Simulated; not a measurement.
Spin polarisation of the 7p5 shell in Ts. Start: [Rn] 5f14 6d10 7s2 7p(up 2.5, down 2.5); electrons of 7p are moved from spin down to spin up, other shells keep equal spins. Calculated with a radial shooting solver on a logarithmic mesh with Libxc functionals: scalar-relativistic Kohn-Sham, r2SCAN, spin-polarised, spherical densities, finite nucleus; meta-GGA in the generalised Kohn-Sham scheme; Fermi nuclear charge, rms radius of each element as measured or else 0.836 A^(1/3) + 0.57 fm.

\begin{tabular}{lrrrr}
moment (Bohr magnetons) & E - E(0) (eV) & e(7p up) (eV) & e(7p down) (eV) & 7s down minus up (eV) \\ \hline
0 & 0.000 & -6.386 & -6.386 & 0.000 \\
0.25 & -0.012 & -6.480 & -6.287 & 0.127 \\
0.5 & -0.048 & -6.570 & -6.184 & 0.254 \\
0.75 & -0.108 & -6.656 & -6.075 & 0.381 \\
1 & -0.193 & -6.738 & -5.961 & 0.509 \\
\end{tabular}

At moment 1 the spin-polarisation energy is -0.193 eV and the 7p exchange splitting 0.776 eV, that is 0.776 eV per Bohr magneton; E = -I m^2/4 would give I = 0.773 eV.

Run times: 5 timed runs behind this needed 0.43 s of wall time each, on one thread (processor not recorded).
